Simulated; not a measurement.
Np+, configuration [Rn] 5f4 6d1 7s1 (the NIST ground configuration). Method: Dirac Kohn-Sham, exchange-only PBE, spin-unpolarised, spherical densities, finite nucleus; open shells fill j = l - 1/2 first; Fermi nuclear charge, rms radius 5.7436 fm; computed with a radial shooting solver on a logarithmic mesh with Libxc functionals.

Radial electron density D(r) = 4 pi r^2 rho(r):

| r (bohr) | D(r) (e/bohr) |
|---|---|
| 0.0008689 | 20.22 |
| 0.00102 | 24.93 |
| 0.001197 | 30.58 |
| 0.001393 | 36.91 |
| 0.001635 | 44.68 |
| 0.001918 | 53.66 |
| 0.002251 | 63.84 |
| 0.002642 | 75.12 |
| 0.0031 | 87.29 |
| 0.003638 | 99.94 |
| 0.004269 | 112.5 |
| 0.00501 | 124.2 |
| 0.00588 | 134.1 |
| 0.006845 | 141.0 |
| 0.008032 | 144.8 |
| 0.009426 | 144.6 |
| 0.01106 | 141.0 |
| 0.01298 | 135.1 |
| 0.01523 | 129.5 |
| 0.01788 | 127.0 |
| 0.02098 | 130.5 |
| 0.02462 | 140.9 |
| 0.02889 | 156.4 |
| 0.0339 | 171.7 |
| 0.03947 | 180.0 |
| 0.04632 | 177.7 |
| 0.05435 | 165.2 |
| 0.06378 | 150.9 |
| 0.07485 | 146.0 |
| 0.08784 | 155.3 |
| 0.1031 | 170.6 |
| 0.121 | 174.9 |
| 0.142 | 157.6 |
| 0.1666 | 128.4 |
| 0.1939 | 110.1 |
| 0.2276 | 112.8 |
| 0.2671 | 125.2 |
| 0.3134 | 123.4 |
| 0.3678 | 99.48 |
| 0.4316 | 68.64 |
| 0.5065 | 48.69 |
| 0.5944 | 41.87 |
| 0.6975 | 38.58 |
| 0.8185 | 32.06 |
| 0.9605 | 23.66 |
| 1.118 | 17.29 |
| 1.312 | 13.10 |
| 1.54 | 10.13 |
| 1.807 | 7.311 |
| 2.121 | 4.710 |
| 2.489 | 2.762 |
| 2.92 | 1.575 |
| 3.427 | 0.9252 |
| 4.022 | 0.5495 |
| 4.72 | 0.3036 |
| 5.494 | 0.1500 |
| 6.448 | 0.05777 |
| 7.566 | 0.01676 |
| 8.879 | 0.003446 |
| 10.42 | 0.0004781 |

D(r) has 4 maxima, at r = 0.00863, 0.0414, 0.116, 0.287 bohr, and minima at 0.0177, 0.0731, 0.205 bohr, inside which lie 2.07, 10.89, 30.17 electrons.

The calculation behind this took 0.2 s of wall time on one thread (processor not recorded).
